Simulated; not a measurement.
Species: the praseodymium ion Pr3+. Configuration: [Xe] 4f1 5d1 (not the ground configuration). Method: Dirac Kohn-Sham, SOGGA, spin-unpolarised, spherical densities, finite nucleus; open shells fill j = l - 1/2 first; Fermi nuclear charge, rms radius 4.8919 fm; computed with a radial shooting solver on a logarithmic mesh with Libxc functionals.

Normalised radial functions P(r) = r R(r) (large component), r in bohr:

```
   r/bohr * 5s1/2, o 5d3/2 (the largest magnitude, 0.995, reaches the edge; | marks zero, & curves that meet)
0.0009804                             o*
 0.001308                             o*
 0.001744                             o *
 0.002326                             o *
 0.003103                             o *
 0.004138                             o  *
 0.005519                             o  *
 0.007361                             o   *
  0.00974                             o   *
  0.01299                             o   *
  0.01733                             o   *
  0.02311                             o *
  0.03082                             *o
  0.04111                          *  |o
  0.05483                       *     | o
  0.07313                      *      |  o
  0.09754                         *   |    o
   0.1301                             |  *  o
   0.1735                             |     o  *
   0.2314                             |   o    *
   0.3087                           o *
   0.4117                 *    o      |
   0.5491               *   o         |
   0.7323                       o     *
    0.969                             |   o             *
    1.292                             |              o           *
    1.724                             |                   o *
    2.299                             |          *       o
    3.066                             |  *        o
     4.09                             *     o
    5.455                             * o
    7.275                             &
```

5s1/2: eigenvalue -69.145 eV, 4 radial nodes at r = 0.0296, 0.117, 0.308, 0.731 bohr, <r> = 1.44 bohr, 90 % of the charge inside 2.06 bohr. 5d3/2: eigenvalue -25.787 eV, 2 radial nodes at r = 0.287, 0.873 bohr, <r> = 2.19 bohr, 90 % of the charge inside 3.25 bohr.

Time and hardware: the calculation behind this took 0.19 s of wall time on one thread (processor not recorded).
